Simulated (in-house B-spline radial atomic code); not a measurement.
Spin-orbit splittings of orbital energies (j = l + 1/2 less j = l - 1/2) and ratios of mean radii (lower j over upper j) along the 73-electron series, configuration [Xe] 4f14 5d5. Computed with an all-electron radial atomic-structure program (B-spline basis): Dirac-Hartree-Fock, average of the configuration, finite nuclei.

| ion | Z | splitting of 4f (eV) | radius ratio of 4f | splitting of 5d (eV) | radius ratio of 5d | splitting of 4d (eV) | radius ratio of 4d |
| --- | --- | --- | --- | --- | --- | --- | --- |
| Rn13+ | 86 | 7.2831 | 0.98653 | 5.6914 | 0.97746 | 30.3 | 0.97358 |
| Fr14+ | 87 | 7.8769 | 0.9864 | 6.3329 | 0.97738 | 32.313 | 0.97314 |
| Ra15+ | 88 | 8.5049 | 0.98624 | 7.0154 | 0.97726 | 34.43 | 0.97269 |
| Ac16+ | 89 | ? | ? | ? | ? | ? | ? |
| Th17+ | 90 | 9.8687 | 0.9859 | 8.5096 | 0.97693 | 38.991 | 0.97176 |
| Pa18+ | 91 | 10.607 | 0.98571 | 9.3247 | 0.97673 | 41.442 | 0.97128 |
| U19+ | 92 | 11.384 | 0.98551 | 10.187 | 0.9765 | 44.011 | 0.9708 |
| Np20+ | 93 | ? | ? | ? | ? | ? | ? |
| Pu21+ | 94 | 13.062 | 0.98507 | 12.063 | 0.976 | 49.52 | 0.9698 |
| Am22+ | 95 | 13.965 | 0.98484 | 13.079 | 0.97572 | 52.468 | 0.96928 |
| Cm23+ | 96 | 14.913 | 0.9846 | 14.15 | 0.97542 | 55.549 | 0.96876 |
| Bk24+ | 97 | 15.906 | 0.98436 | 15.278 | 0.97512 | 58.769 | 0.96823 |
| Cf25+ | 98 | 16.947 | 0.9841 | 16.464 | 0.97479 | 62.132 | 0.96769 |
| Es26+ | 99 | 18.037 | 0.98384 | 17.711 | 0.97446 | 65.642 | 0.96714 |
| Fm27+ | 100 | 19.177 | 0.98358 | 19.02 | 0.97411 | 69.302 | 0.96658 |
| Md28+ | 101 | 20.369 | 0.9833 | 20.394 | 0.97375 | 73.119 | 0.96601 |
| No29+ | 102 | 21.614 | 0.98302 | 21.835 | 0.97338 | 77.095 | 0.96544 |
| Lr30+ | 103 | 22.913 | 0.98274 | 23.345 | 0.973 | 81.236 | 0.96485 |
| Rf31+ | 104 | 24.269 | 0.98245 | 24.925 | 0.97261 | 85.547 | 0.96426 |
| Db32+ | 105 | 25.682 | 0.98215 | 26.579 | 0.97221 | 90.031 | 0.96366 |
| Sg33+ | 106 | 27.155 | 0.98185 | 28.308 | 0.9718 | 94.695 | 0.96304 |
| Bh34+ | 107 | 28.688 | 0.98154 | 30.114 | 0.97138 | 99.542 | 0.96242 |
| Hs35+ | 108 | ? | ? | ? | ? | ? | ? |
| Mt36+ | 109 | 31.944 | 0.98091 | 33.969 | 0.97051 | 109.81 | 0.96116 |

Q: Fill in the row of Ac16+.

A: splitting of 4f (eV): 9.1684; radius ratio of 4f: 0.98608; splitting of 5d (eV): 7.7404; radius ratio of 5d: 0.97711; splitting of 4d (eV): 36.655; radius ratio of 4d: 0.97223.

Q: Fill in the row of Np20+.

A: splitting of 4f (eV): 12.202; radius ratio of 4f: 0.98529; splitting of 5d (eV): 11.099; radius ratio of 5d: 0.97626; splitting of 4d (eV): 46.702; radius ratio of 4d: 0.9703.

Q: Fill in the row of Hs35+.

A: splitting of 4f (eV): 30.284; radius ratio of 4f: 0.98123; splitting of 5d (eV): 32; radius ratio of 5d: 0.97095; splitting of 4d (eV): 104.58; radius ratio of 4d: 0.9618.

Q: With what power of Z does the column «splitting of 4d (eV)» change over this range?

A: A fit of the logarithm of its size against log Z from Z = 86 to 109 has slope 5.43. An unscreened hydrogenic electron would give 4 at low Z; screening and relativity both raise the apparent power.

Run times: 24 timed runs behind this took 0.77 to 2 s of wall time each (median 1.2 s), on one thread (processor not recorded).
